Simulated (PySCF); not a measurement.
C₆H₁₄GaO₂, charge +1, singlet, at a GFN2-xTB geometry (such geometries of metal compounds can be far from the true shape). Base run: DF-HF/3-21G (PySCF).

Input for PySCF:
```python
from pyscf import gto, scf

mol = gto.Mole()
mol.atom = '''
    Ga   -0.00425224    0.08656669    0.01591143
    O    -0.12554962   -0.54658204    1.67153131
    C    -1.03672757   -0.21536061    2.69135227
    C    -0.89784473   -1.40118228    3.66108726
    C    -2.45400630   -0.08255501    2.16218619
    H    -0.72080396    0.70369757    3.20152308
    H    -1.21320943   -2.32035763    3.17503553
    H    -1.52578062   -1.20420047    4.52720213
    H     0.13614044   -1.50164439    3.97807192
    H    -2.47263847    0.73468954    1.42488944
    H    -2.76376786   -1.00619900    1.67155150
    H    -3.15400741    0.15626117    2.95892806
    O     0.14765727    0.09651656   -1.75425581
    C     1.00541658    0.85278693   -2.57418982
    C     0.96270915    0.08067817   -3.90380314
    C     2.41272508    0.92295438   -2.00771618
    H     0.59493778    1.85867465   -2.73054504
    H     1.37222244   -0.91681482   -3.77004555
    H     1.55395135    0.63070326   -4.63261405
    H    -0.06245973    0.00165915   -4.25377742
    H     2.36663606    1.42329787   -1.02823954
    H     2.81716486   -0.08085218   -1.87135745
    H     3.07293949    1.49411216   -2.65558040
'''
mol.basis = '3-21g'
mol.charge = 1
mol.verbose = 4
mol.build()

mf = scf.RHF(mol)
mf = mf.density_fit(auxbasis='def2-universal-jkfit')
mf.kernel()
mf.analyze()
```

Each row names what was changed in the base input (with any setting that the change needs).

| change | ΔE vs base (eV) | <S^2> | SCF cycles |
|---|---|---|---|
| base | 0.00 | 0.000 | 11 |
| charge = 1; multiplicity = 5 | 5.73 | 6.016 | 24 |
| charge = 2; multiplicity = 2 | 13.60 | 1.298 | 21 |
| charge = 2; multiplicity = 4 | 14.84 | 3.776 | 26 |
| charge = 1; multiplicity = 3; reference = restricted open-shell | 3.47 | 2.000 | 20 |
| charge = 2; multiplicity = 4; reference = restricted open-shell | 15.07 | 3.750 | 28 |
| charge = 0; multiplicity = 2 | -5.50 | 0.760 | 13 |
| charge = 0; multiplicity = 2; reference = restricted open-shell | -5.43 | 0.750 | 11 |
| charge = 3; multiplicity = 1 | 35.29 | 0.000 | 18 |
| charge = 1; multiplicity = 3 | 3.23 | 2.026 | 21 |
| reference = unrestricted | 0.00 | 0.000 | 14 |

Open shells are given as the SCF converged; they aren't shown to be the lowest states, and a large step between rows can be another state.

All states are at the same geometry, so the differences are vertical. Another spin state of an ion may lie lower. Anions depend strongly on diffuse functions, and one that lies above the neutral species isn't bound at this level. A row whose <S^2> is well above S(S+1) is a mixture of spin states.
